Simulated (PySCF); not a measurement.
Gas-phase reaction: 3 TaCl3NH + NH3 + 3 Cl → 3 TaCl4NH2 + N, at 1400 K and a standard pressure of 1 bar. Level: MP2/def2-TZVPP†.

Computed with PySCF and rigid-rotor harmonic-oscillator thermochemistry at 1 bar. † marks an energy on the PBE0/def2-TZVP geometry and frequencies. MP2 freezes the core. Open shells (unrestricted): Cl (multiplicity 2, electronic degeneracy 6), N (multiplicity 4); the rest are closed-shell singlets. Spin-orbit splitting is ignored; it lowers the true energy and changes the entropy of Cl. Ta: scalar-relativistic def2 core potential, no spin-orbit coupling. TaCl3NH, TaCl4NH2: computed as isolated molecules; such fragments, hydroxides, amides, oligomers or adducts are transient or little studied in the gas. MP2 isn't extrapolated to the basis-set limit; its ΔH°(298 K) is -388.6 kJ in def2-SVP and -442.7 kJ in def2-TZVPP. The harmonic model lacks anharmonicity and excited electronic states, which grow with temperature; levels with a mode under 35 cm⁻¹ are left out. Soft modes under 120 cm⁻¹ make the harmonic entropy rough for TaCl3NH, TaCl4NH2.

```
species        E (Ha)  H(1400 K) − E (kJ/mol)  S°(1400 K) (J/mol/K)
--------  -----------  ----------------------  --------------------
TaCl3NH   -1491.42101                   199.9                 549.4
NH3         -56.45581                   155.7                 264.2
Cl         -459.63530                    29.1                 200.4
TaCl4NH2  -1951.76650                   283.0                 649.9
N           -54.49761                    29.1                 185.4
```
E: electronic energy; H − E holds the zero-point and thermal terms. 1 Ha = 2625.5 kJ/mol.

**Question.** Work out ΔH°, ΔS°, ΔG° and log10 K from these numbers.

**Answer.** 1. ΔE = 3×(-1951.76650) + 1×(-54.49761) − 3×(-1491.42101) − 1×(-56.45581) − 3×(-459.63530) = -0.17237 Ha = -452.6 kJ.
2. Δ(H − E) = 3×(283.0) + 1×(29.1) − 3×(199.9) − 1×(155.7) − 3×(29.1) = 35.4 kJ, so ΔH° = -417.2 kJ.
3. ΔS° = 3×(649.9) + 1×(185.4) − 3×(549.4) − 1×(264.2) − 3×(200.4) = -378.5 J/K; the number of gas molecules changes by -3.
4. ΔG° = ΔH° − TΔS° = -417.2 − 1400×(-378.5)/1000 = 112.7 kJ.
5. log10 K = −ΔG°/(RT ln 10) = -4.21, with RT ln 10 = 26.80 kJ/mol; at standard pressures the reactants are favoured.
6. A shift of 10 kJ in ΔE would move log10 K by 0.37 here.
7. With ΔH° and ΔS° held fixed, ΔG° changes sign near ΔH°/ΔS° = 1100 K.
8. Lowering the total pressure from 1 bar to 0.01 bar multiplies the mole-fraction quotient K_x = K (p/p°)^(−Δn) by 10^-6, which pushes the balance towards the reactants.
For scale, ΔH°(298 K) is -443 kJ at this level, -507 kJ at ωB97M-V/def2-TZVP†, and runs from -620 to -370 kJ over the 16 levels computed.
